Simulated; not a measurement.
Species: Ir3+. Configuration: [Kr] 4d10 4f14 5s1 5p6 5d7 (not the ground configuration). All-electron calculation, scalar-relativistic Kohn-Sham, LDA (Slater exchange, Perdew-Zunger correlation), spin-polarised, spherical densities, finite nucleus; open shells are filled with parallel spins first (spin-orbit coupling, left out, can overturn this in heavy ions); Fermi nuclear charge, rms radius 5.4032 fm. Program: a radial shooting solver on a logarithmic mesh with Libxc functionals.

Normalised radial functions P(r) = r R(r), r in bohr:

r,5s down,4f down
0.000759,0.0622,0.0000
0.00102,0.0776,0.0000
0.001372,0.0961,0.0000
0.001845,0.1176,0.0000
0.00248,0.1416,0.0000
0.003334,0.1666,0.0000
0.004483,0.1899,0.0000
0.006027,0.2063,0.0000
0.008103,0.2080,0.0001
0.01089,0.1844,0.0002
0.01465,0.1240,0.0005
0.01969,0.0195,0.0013
0.02648,-0.1211,0.0037
0.0356,-0.2607,0.0102
0.04786,-0.3257,0.0267
0.06434,-0.2288,0.0655
0.08651,0.0536,0.1491
0.1163,0.3779,0.3086
0.1564,0.4381,0.5685
0.2102,0.0363,0.9110
0.2827,-0.5373,1.2394
0.38,-0.6118,1.4003
0.5109,0.0750,1.2984
0.6869,0.9346,0.9811
0.9236,1.2124,0.5933
1.242,0.8512,0.2782
1.669,0.3601,0.0968
2.245,0.0888,0.0232
3.018,0.0114,0.0034
4.057,0.0006,0.0002
5.455,0.0000,0.0000
7.334,0.0000,0.0000

5s down (empty): eigenvalue -131.47 eV, 4 radial nodes at r = 0.0206, 0.0826, 0.214, 0.499 bohr, <r> = 0.968 bohr, 90 % of the charge inside 1.38 bohr. 4f down: eigenvalue -98.167 eV, 0 radial nodes, <r> = 0.531 bohr, 90 % of the charge inside 0.860 bohr.

Cost: the run behind this took 0.31 s of wall time on one thread (processor not recorded).
